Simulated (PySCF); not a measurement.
PySCF input (HF/def2-TZVPD):

```python
from pyscf import gto, scf, dft

mol = gto.M(
    atom='''
    Cl   -0.00000000   -0.00000000   -1.71953890
    Br    0.00000000    0.00000000    0.83520461
    ''',
    basis='def2-tzvpd',
    charge=0,
    spin=2,
    symmetry='C2v',
    verbose=4,
)

mf = scf.UHF(mol).density_fit(auxbasis='def2-universal-jkfit')
mf.conv_tol = 1e-9
mf.max_cycle = 100
mf.max_memory = 1500
mf.kernel()
if not mf.converged:
    mf = mf.newton()
    mf.kernel(mf.make_rdm1())
mf.analyze()
```

Output:

```
PySCF version 2.14.0

[INPUT] verbose = 4
[INPUT] num. atoms = 2
[INPUT] num. electrons = 52
[INPUT] charge = 0
[INPUT] spin (= nelec alpha-beta = 2S) = 2
[INPUT] symmetry C2v subgroup None
[INPUT] Mole.unit = angstrom
[INPUT] Symbol           X                Y                Z      unit          X                Y                Z       unit  Magmom
[INPUT]  1 Cl     0.000000000000   0.000000000000  -1.719538900000 AA    0.000000000000   0.000000000000  -3.249457581536 Bohr   0.0
[INPUT]  2 Br     0.000000000000   0.000000000000   0.835204610000 AA    0.000000000000   0.000000000000   1.578307970874 Bohr   0.0

nuclear repulsion = 123.245421415084
point group symmetry = Coov, use subgroup C2v
symmetry origin: [0.00000000e+00 0.00000000e+00 1.81704416e-09]
symmetry axis x: [1. 0. 0.]
symmetry axis y: [0. 1. 0.]
symmetry axis z: [0. 0. 1.]
num. orbitals of irrep A1 = 45
num. orbitals of irrep A2 = 10
num. orbitals of irrep B1 = 24
num. orbitals of irrep B2 = 24
number of shells = 35
number of NR pGTOs = 184
number of NR cGTOs = 103
basis = def2-tzvpd
ecp = {}

******** <class 'pyscf.df.df_jk.DFSymAdaptedUHF'> ********
method = DFSymAdaptedUHF
initial guess = minao
damping factor = 0
level_shift factor = 0
DIIS = <class 'pyscf.scf.diis.CDIIS'>
diis_start_cycle = 1
diis_space = 8
diis_damp = 0
SCF conv_tol = 1e-09
SCF conv_tol_grad = None
SCF max_cycles = 100
direct_scf = False
number electrons alpha = 27  beta = 25
Freeze 0 electrons in irreps []
    52 free electrons in irreps A1 A2 B1 B2
Set gradient conv threshold to 3.16228e-05
******** <class 'pyscf.df.df.DF'> ********
auxbasis = def2-universal-jkfit
init E= -3030.5751204335
alpha HOMO (A1) = -0.252909943335727  LUMO (A1) = 0.0623448399930879
beta  HOMO (B1) = -0.367531371209385  LUMO (B1) = -0.367531371209385

WARN: HOMO -0.252909943335727 >= LUMO -0.367531371209385

WARN: alpha-A1 HOMO -0.252909943335727 > system LUMO -0.367531371209385

WARN: alpha-B1 HOMO -0.367531371209385 > system LUMO -0.367531371209385

WARN: alpha-B2 HOMO -0.367531371209385 > system LUMO -0.367531371209385

[...]
beta  HOMO (B1) = -0.430974882218404  LUMO (B2) = -0.0701966253352033
  HOMO = -0.420065924029  LUMO = -0.0701966253352  gap/eV = 9.52043
Extra cycle  E= -3031.85733957181  delta_E= 1.82e-12  |g|= 1.03e-06  |ddm|= 2.36e-06
converged SCF energy = -3031.85733957181  <S^2> = 2.0223573  2S+1 = 3.014868
**** SCF Summaries ****
Total Energy =                       -3031.857339571814464
Nuclear Repulsion Energy =             123.245421415083669
One-electron Energy =                -4462.532544681123909
Two-electron Energy =                 1307.429783694226217
Two-electron Coulomb Energy =         1424.639953094138946
DFT Exchange-Correlation Energy =     -117.210169399912729
HOMO-LUMO gap [eV] =                     9.520428543300589
Wave-function symmetry = B2
alpha occupancy for each irrep:     A1   A2   B1   B2
                                    14    1    6    6
beta  occupancy for each irrep:     A1   A2   B1   B2
                                    13    1    6    5
**** MO energy ****
alpha MO #1 (A1 #1), energy= -490.096486968055 occ= 1
alpha MO #2 (A1 #2), energy= -104.848040766718 occ= 1
alpha MO #3 (A1 #3), energy= -65.23665390174 occ= 1
alpha MO #4 (B2 #1), energy= -58.5965685369028 occ= 1
alpha MO #5 (A1 #4), energy= -58.5909966623872 occ= 1
alpha MO #6 (B1 #1), energy= -58.5890145357525 occ= 1
alpha MO #7 (A1 #5), energy= -10.5744672636617 occ= 1
alpha MO #8 (A1 #6), energy= -9.91281779175008 occ= 1
alpha MO #9 (A1 #7), energy= -8.05774090308936 occ= 1
alpha MO #10 (B2 #2), energy= -8.03711762867686 occ= 1
alpha MO #11 (B1 #2), energy= -8.03618251358756 occ= 1
alpha MO #12 (B2 #3), energy= -7.53487906528244 occ= 1
alpha MO #13 (A1 #8), energy= -7.51676768752143 occ= 1
alpha MO #14 (B1 #3), energy= -7.5113417994539 occ= 1
alpha MO #15 (A1 #9), energy= -3.26865834725023 occ= 1
alpha MO #16 (B2 #4), energy= -3.26512072197545 occ= 1
alpha MO #17 (A2 #1), energy= -3.26172939677478 occ= 1
alpha MO #18 (B1 #4), energy= -3.24877236470955 occ= 1
alpha MO #19 (A1 #10), energy= -3.2487043327905 occ= 1
alpha MO #20 (A1 #11), energy= -1.13263580571858 occ= 1
alpha MO #21 (A1 #12), energy= -1.06912746926289 occ= 1
alpha MO #22 (A1 #13), energy= -0.602109943429525 occ= 1
alpha MO #23 (B2 #5), energy= -0.562863476117828 occ= 1
alpha MO #24 (B1 #5), energy= -0.50625804756787 occ= 1
alpha MO #25 (B2 #6), energy= -0.471032789074847 occ= 1
alpha MO #26 (B1 #6), energy= -0.455134708852114 occ= 1
alpha MO #27 (A1 #14), energy= -0.42006592402889 occ= 1
alpha MO #28 (A1 #15), energy= 0.0607927053986757 occ= 0
alpha MO #29 (B2 #7), energy= 0.0707803134246952 occ= 0
alpha MO #30 (B1 #7), energy= 0.0767493346125789 occ= 0
alpha MO #31 (A1 #16), energy= 0.0938749373403963 occ= 0
alpha MO #32 (B2 #8), energy= 0.116427977307856 occ= 0
alpha MO #33 (A1 #17), energy= 0.116829714410667 occ= 0
alpha MO #34 (B1 #8), energy= 0.118187299606836 occ= 0
alpha MO #35 (A2 #2), energy= 0.188621518465021 occ= 0
alpha MO #36 (A1 #18), energy= 0.189215110449428 occ= 0
alpha MO #37 (B2 #9), energy= 0.219628531261158 occ= 0
alpha MO #38 (B1 #9), energy= 0.232774937657723 occ= 0
alpha MO #39 (A1 #19), energy= 0.256580669804588 occ= 0
alpha MO #40 (A1 #20), energy= 0.267841737243433 occ= 0
alpha MO #41 (A2 #3), energy= 0.314241390829701 occ= 0
alpha MO #42 (A1 #21), energy= 0.314451520671053 occ= 0
alpha MO #43 (A1 #22), energy= 0.340080347646449 occ= 0
alpha MO #44 (B2 #10), energy= 0.354643747688666 occ= 0
alpha MO #45 (B1 #10), energy= 0.362488853056155 occ= 0
alpha MO #46 (B2 #11), energy= 0.442061755988403 occ= 0
alpha MO #47 (B1 #11), energy= 0.463989454930532 occ= 0
alpha MO #48 (A1 #23), energy= 0.535479811383204 occ= 0
alpha MO #49 (A2 #4), energy= 0.543775353443475 occ= 0
alpha MO #50 (B2 #12), energy= 0.54729402948605 occ= 0
alpha MO #51 (A1 #24), energy= 0.548536918550543 occ= 0
alpha MO #52 (B1 #12), energy= 0.571636128858621 occ= 0
alpha MO #53 (A1 #25), energy= 0.589046653793901 occ= 0
alpha MO #54 (B2 #13), energy= 0.65869678389889 occ= 0
alpha MO #55 (B1 #13), energy= 0.666173387416226 occ= 0
alpha MO #56 (A1 #26), energy= 0.78078976681347 occ= 0
alpha MO #57 (A2 #5), energy= 0.80581388253559 occ= 0
alpha MO #58 (A1 #27), energy= 0.805879888691301 occ= 0
alpha MO #59 (B2 #14), energy= 0.810427454092169 occ= 0
alpha MO #60 (B1 #14), energy= 0.815988890817128 occ= 0
alpha MO #61 (A1 #28), energy= 0.826314516200662 occ= 0
alpha MO #62 (A1 #29), energy= 0.996876930464783 occ= 0
alpha MO #63 (A1 #30), energy= 1.23789092185135 occ= 0
alpha MO #64 (A1 #31), energy= 1.65465616854343 occ= 0
alpha MO #65 (A2 #6), energy= 1.67551303612447 occ= 0
alpha MO #66 (A1 #32), energy= 1.68429010865627 occ= 0
alpha MO #67 (B2 #15), energy= 1.6957185051223 occ= 0
alpha MO #68 (B2 #16), energy= 1.70623373721831 occ= 0
alpha MO #69 (B1 #15), energy= 1.71589434117338 occ= 0
alpha MO #70 (B1 #16), energy= 1.72968020572975 occ= 0
alpha MO #71 (B2 #17), energy= 1.73042236004751 occ= 0
alpha MO #72 (A2 #7), energy= 1.73198607007456 occ= 0
alpha MO #73 (A1 #33), energy= 1.73472132974907 occ= 0
alpha MO #74 (B1 #17), energy= 1.75850177318326 occ= 0
alpha MO #75 (B2 #18), energy= 1.86998763665334 occ= 0
alpha MO #76 (B1 #18), energy= 1.91429512452558 occ= 0
alpha MO #77 (A1 #34), energy= 1.92203205761481 occ= 0
alpha MO #78 (A1 #35), energy= 1.95518928741882 occ= 0
alpha MO #79 (A2 #8), energy= 2.26060214753643 occ= 0
alpha MO #80 (A1 #36), energy= 2.2606031616138 occ= 0
alpha MO #81 (B2 #19), energy= 2.29319081869546 occ= 0
alpha MO #82 (B1 #19), energy= 2.29639347133239 occ= 0
alpha MO #83 (A1 #37), energy= 2.30782069543069 occ= 0
alpha MO #84 (A2 #9), energy= 2.38936161153564 occ= 0
alpha MO #85 (A1 #38), energy= 2.38937341892595 occ= 0
alpha MO #86 (B2 #20), energy= 2.41691211912216 occ= 0
alpha MO #87 (B1 #20), energy= 2.41691286324855 occ= 0
alpha MO #88 (B2 #21), energy= 2.46397833350764 occ= 0
alpha MO #89 (B1 #21), energy= 2.47031389742431 occ= 0
alpha MO #90 (B2 #22), energy= 2.63442668388653 occ= 0
alpha MO #91 (B1 #22), energy= 2.6373834466058 occ= 0
alpha MO #92 (A1 #39), energy= 2.7287993219514 occ= 0
alpha MO #93 (A1 #40), energy= 2.95879120861953 occ= 0
alpha MO #94 (A1 #41), energy= 4.48681619458493 occ= 0
alpha MO #95 (A2 #10), energy= 4.49035174891901 occ= 0
alpha MO #96 (B2 #23), energy= 4.51800615299804 occ= 0
alpha MO #97 (B1 #23), energy= 4.54925130539606 occ= 0
alpha MO #98 (A1 #42), energy= 4.58768865173082 occ= 0
alpha MO #99 (A1 #43), energy= 7.92325596554495 occ= 0
alpha MO #100 (B2 #24), energy= 11.5259384499379 occ= 0
alpha MO #101 (B1 #24), energy= 11.5276177094505 occ= 0
alpha MO #102 (A1 #44), energy= 11.6601390047641 occ= 0
```
